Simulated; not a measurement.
Hs2+, configuration [Rn] 5f14 6d5 7s1. Method: Dirac Kohn-Sham, exchange-only PBE, spin-unpolarised, spherical densities, finite nucleus; open shells fill j = l - 1/2 first; Fermi nuclear charge, rms radius 5.97 fm (estimated from 0.836 A^(1/3) + 0.57 fm); computed with a radial shooting solver on a logarithmic mesh with Libxc functionals.

Normalised radial functions P(r) = r R(r) (large component), r in bohr:

r,6p1/2,5f7/2
0.001863,0.0545,0.0000
0.002986,0.0801,0.0000
0.004749,0.1172,0.0000
0.007553,0.1675,0.0001
0.01201,0.2206,0.0007
0.01911,0.2346,0.0037
0.03039,0.1258,0.0175
0.04833,-0.1452,0.0708
0.07748,-0.3211,0.2322
0.1232,0.0657,0.5268
0.196,0.4358,0.6716
0.3117,-0.3148,0.0872
0.4957,-0.4338,-0.9488
0.7884,0.8675,-1.1696
1.254,0.9870,-0.6016
2.01,0.2790,-0.1447
3.197,0.0213,-0.0145
5.085,0.0003,-0.0004
8.087,0.0000,0.0000

6p1/2: eigenvalue -88.470 eV, 4 radial nodes at r = 0.0386, 0.117, 0.269, 0.585 bohr, <r> = 1.11 bohr, 90 % of the charge inside 1.59 bohr. 5f7/2: eigenvalue -57.423 eV, 1 radial node at r = 0.324 bohr, <r> = 0.814 bohr, 90 % of the charge inside 1.25 bohr.

The calculation behind this took 0.19 s of wall time on one thread (processor not recorded).
